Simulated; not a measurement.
Reaction (formal exchange of groups at a Ge–F bond): `C[C](C)(C)[Ge]([F])([F])[F]` + `CC(C)C` → `C[C](C)(C)[Ge]([F])([F])[C](C)(C)C` + H–F

Program: an electronic-structure code. Geometries: PBE0-D4/def2-TZVP. ΔE: electronic, gas phase. CCSD(T)/CBS adds triple-zeta CCSD(T) − MP2 to the extrapolated MP2 energy (def2 sets, frozen cores). This one scheme is used for every species. DFT in def2-TZVPP. For Ge outer-core shells are correlated without core-valence functions, which leaves a few kJ/mol of doubt a bond. Scalar relativity is left out up to krypton.

CCSD(T)/CBS gives +70.1 kJ/mol.

Task: Another level gave +75.3 kJ/mol. Which?
A. CCSD(T)/def2-TZVPP
B. CAM-B3LYP-D4/def2-TZVPP
C. BLYP-D4/def2-TZVPP
D. BLYP/def2-TZVPP

Result: A. CCSD(T)/def2-TZVPP 75.3, CAM-B3LYP-D4 91.0, BLYP-D4 82.7, BLYP 115.1 kJ/mol.

Largest T1 diagnostic among the species: 0.011.

At CCSD(T), def2-SVP lies +19.0 kJ/mol from the extrapolated value and def2-TZVPP +5.1 kJ/mol. In def2-TZVPP, CCSD(T) changes the Hartree–Fock value by −57.9 kJ/mol (the triples alone add −7.3 kJ/mol) and MP2 changes it by −64.3 kJ/mol.

CCSD(T)/CBS has its own doubt, a few kJ/mol and more with outer-core shells, so smaller differences from it don't rank the levels.

Wall times of runs on species here: CCSD(T)/def2-TZVPP single point (4 runs), 0.25 s to 2 min each. They ran on 2 to 11 threads of AMD EPYC 7R13 or Intel Xeon 6975P-C (where recorded), plus one NVIDIA H100 GPU for 2 of the runs. Some shared hosts and GPUs; development build.
